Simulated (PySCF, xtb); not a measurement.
C₃H₆BNO, SMILES CB1CN=CO1. One conformer was computed; it need not be the lowest.

Harmonic wavenumbers (cm⁻¹) from GFN2-xTB in xtb at its own minimum, in rising order: 29, 184, 250, 333, 518, 550, 694, 778, 844, 866, 874, 893, 1017, 1047, 1085, 1108, 1187, 1219, 1263, 1388, 1406, 1481, 1483, 1679, 2948, 2975, 3018, 3042, 3052, 3114.

### Question
What does ωB97X-D3(BJ)/def2-SVP (PySCF) give at its own minimum? (Estimate from the structure and the level; the computed values follow.)

### Answer
31, 189, 276, 319, 527, 566, 692, 794, 844, 878, 934, 972, 1010, 1101, 1149, 1167, 1244, 1296, 1350, 1390, 1408, 1444, 1454, 1766, 3064, 3083, 3127, 3147, 3182, 3242. Paired by order, the mean absolute difference is 50 cm⁻¹ and the zero-point energies are 57.7 and 59.5 kcal/mol.
